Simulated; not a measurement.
Results of a calculation; reference values are marked as such.
Cm60+, 36 electrons, occupied as [Kr] (the NIST ground configuration).

Level of theory: scalar-relativistic Kohn-Sham, PBE, spin-polarised, spherical densities, finite nucleus; Fermi nuclear charge, rms radius 5.8153 fm (a radial shooting solver on a logarithmic mesh with Libxc functionals).

Energy parts (eV):
| part | energy |
|---|---|
| total | -768924.52 |
| kinetic | 935150.35 |
| electron-nucleus | -1826107.64 |
| Hartree | 131994.09 |
| exchange-correlation | -9961.32 |

Orbitals (lengths in bohr, moments of r in powers of bohr; <r^-3> diverges for s and p1/2):
| orbital | occ. | eigenvalue (eV) | <r^-3> |
|---|---|---|---|
| 1s | 2 | -132234.1 | - |
| 2s | 2 | -27987.74 | - |
| 2p | 6 | -23546.07 | 57170 |
| 3s | 2 | -9641.061 | - |
| 3p | 6 | -8406.805 | 14640 |
| 3d | 10 | -7441.487 | 1571 |
| 4s | 2 | -4604.295 | - |
| 4p | 6 | -4147.611 | 5099 |
| 4d | 0 | -3763.151 | 544.1 |
| 5s | 0 | -2685.471 | - |

The highest occupied level is 4p at -4147.6 eV. Summed over all electrons, <r^2> = 1.125 bohr^2, which gives a Langevin (diamagnetic) susceptibility term of -0.891 x 10^-6 cm^3/mol.

Time and hardware: the run behind this needed 0.17 s (wall time) on one thread (processor not recorded).
